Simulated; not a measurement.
Results of a calculation; reference values are marked as such.
Lr3+, 100 electrons, occupied as [Rn] 5f14 (the NIST ground configuration). Level of theory: scalar-relativistic Kohn-Sham, PBE, spin-unpolarised, spherical densities, point nucleus (a radial shooting solver on a logarithmic mesh with Libxc functionals).

Local quantities along the radius. ELF = 1/(1 + alpha^2) is the electron localisation function; alpha = (tau - tau_W)/tau_unif compares the Pauli kinetic energy density with that of the uniform gas; s = |grad rho|/(2 (3 pi^2)^(1/3) rho^(4/3)) is the reduced gradient; r v_xc is r times the local exchange-correlation potential (hartree bohr); 4 pi r^2 rho is in e/bohr. tau is taken from the large components.

| r (bohr) | ELF | alpha | s | r v_xc | 4 pi r^2 rho |
|---|---|---|---|---|---|
| 0.000909 | 1.000 | 0.01752 | 1.014 | -0.1870 | 37.92 |
| 0.001058 | 1.000 | 0.01941 | 0.9449 | -0.1995 | 44.87 |
| 0.001242 | 1.000 | 0.02185 | 0.8829 | -0.2147 | 53.24 |
| 0.001446 | 0.999 | 0.02472 | 0.8335 | -0.2309 | 62.25 |
| 0.001696 | 0.999 | 0.02854 | 0.7906 | -0.2500 | 72.82 |
| 0.001975 | 0.999 | 0.03320 | 0.7580 | -0.2700 | 83.79 |
| 0.002299 | 0.998 | 0.03927 | 0.7330 | -0.2916 | 95.47 |
| 0.002698 | 0.998 | 0.04782 | 0.7144 | -0.3159 | 108.2 |
| 0.003141 | 0.997 | 0.05894 | 0.7039 | -0.3401 | 120.2 |
| 0.003686 | 0.994 | 0.07539 | 0.7003 | -0.3663 | 132.1 |
| 0.004291 | 0.991 | 0.09791 | 0.7037 | -0.3912 | 142.0 |
| 0.005036 | 0.983 | 0.1331 | 0.7142 | -0.4167 | 150.0 |
| 0.005862 | 0.967 | 0.1839 | 0.7298 | -0.4394 | 154.5 |
| 0.00688 | 0.933 | 0.2670 | 0.7496 | -0.4609 | 155.5 |
| 0.008009 | 0.868 | 0.3902 | 0.7668 | -0.4782 | 152.9 |
| 0.009324 | 0.751 | 0.5764 | 0.7731 | -0.4925 | 147.4 |
| 0.01094 | 0.579 | 0.8523 | 0.7517 | -0.5047 | 140.3 |
| 0.01274 | 0.428 | 1.155 | 0.6869 | -0.5147 | 134.8 |
| 0.01495 | 0.343 | 1.385 | 0.5675 | -0.5284 | 133.6 |
| 0.0174 | 0.345 | 1.377 | 0.4337 | -0.5576 | 139.3 |
| 0.02042 | 0.433 | 1.145 | 0.3255 | -0.6173 | 153.4 |
| 0.02377 | 0.566 | 0.8762 | 0.2837 | -0.6930 | 172.8 |
| 0.0279 | 0.689 | 0.6717 | 0.2979 | -0.7726 | 193.8 |
| 0.03248 | 0.746 | 0.5827 | 0.3463 | -0.8348 | 207.4 |
| 0.03781 | 0.736 | 0.5996 | 0.4093 | -0.8760 | 208.9 |
| 0.04437 | 0.637 | 0.7549 | 0.4662 | -0.8932 | 196.7 |
| 0.05165 | 0.476 | 1.049 | 0.4702 | -0.8907 | 178.8 |
| 0.06062 | 0.356 | 1.345 | 0.3785 | -0.8932 | 166.5 |
| 0.07057 | 0.381 | 1.273 | 0.2499 | -0.9520 | 170.6 |
| 0.08281 | 0.534 | 0.9338 | 0.1958 | -1.080 | 189.2 |
| 0.0964 | 0.668 | 0.7046 | 0.2415 | -1.192 | 204.9 |
| 0.1131 | 0.691 | 0.6681 | 0.3398 | -1.247 | 200.5 |
| 0.1317 | 0.572 | 0.8653 | 0.4235 | -1.229 | 174.3 |
| 0.1533 | 0.378 | 1.282 | 0.4031 | -1.175 | 145.1 |
| 0.1799 | 0.341 | 1.389 | 0.2372 | -1.197 | 134.9 |
| 0.2095 | 0.512 | 0.9754 | 0.1574 | -1.358 | 146.5 |
| 0.2458 | 0.683 | 0.6813 | 0.2305 | -1.500 | 156.0 |
| 0.2862 | 0.700 | 0.6540 | 0.3655 | -1.523 | 140.6 |
| 0.3358 | 0.553 | 0.8994 | 0.5091 | -1.418 | 103.1 |
| 0.3909 | 0.333 | 1.415 | 0.5143 | -1.270 | 71.23 |
| 0.4588 | 0.324 | 1.445 | 0.3079 | -1.247 | 57.70 |
| 0.5341 | 0.529 | 0.9433 | 0.2248 | -1.388 | 57.59 |
| 0.6218 | 0.640 | 0.7499 | 0.2941 | -1.473 | 56.17 |
| 0.7296 | 0.600 | 0.8169 | 0.3957 | -1.465 | 47.71 |
| 0.8494 | 0.511 | 0.9775 | 0.4609 | -1.404 | 36.89 |
| 0.9968 | 0.463 | 1.076 | 0.4906 | -1.341 | 27.17 |
| 1.16 | 0.484 | 1.032 | 0.5275 | -1.297 | 20.20 |
| 1.362 | 0.522 | 0.9566 | 0.6293 | -1.235 | 14.16 |
| 1.585 | 0.512 | 0.9759 | 0.8128 | -1.133 | 9.167 |
| 1.86 | 0.421 | 1.173 | 1.136 | -0.9664 | 4.992 |
| 2.166 | 0.266 | 1.661 | 1.645 | -0.7748 | 2.358 |
| 2.521 | 0.113 | 2.797 | 2.512 | -0.6260 | 0.9212 |
| 2.959 | 0.028 | 5.910 | 4.224 | -0.5353 | 0.2717 |
| 3.445 | 0.004 | 14.91 | 7.545 | -0.4173 | 0.06582 |
| 4.042 | 0.000 | 50.81 | 15.34 | -0.2614 | 0.01081 |
| 4.706 | 0.000 | 209.2 | 33.29 | -0.1422 | 0.001395 |
| 5.522 | 0.000 | 1202 | 84.55 | -0.06481 | 0.0001108 |

On this mesh the ELF has minima near r = 0.015, 0.061, 0.18, 0.46, 1.00 bohr, which separate the shells, and maxima near 0.032 (0.75), 0.11 (0.69), 0.29 (0.70), 0.62 (0.64), 1.4 (0.52).

Time and hardware: the run behind this took 0.28 s on one thread of Arm Neoverse N1. The host was shared with other jobs, which can slow a run.
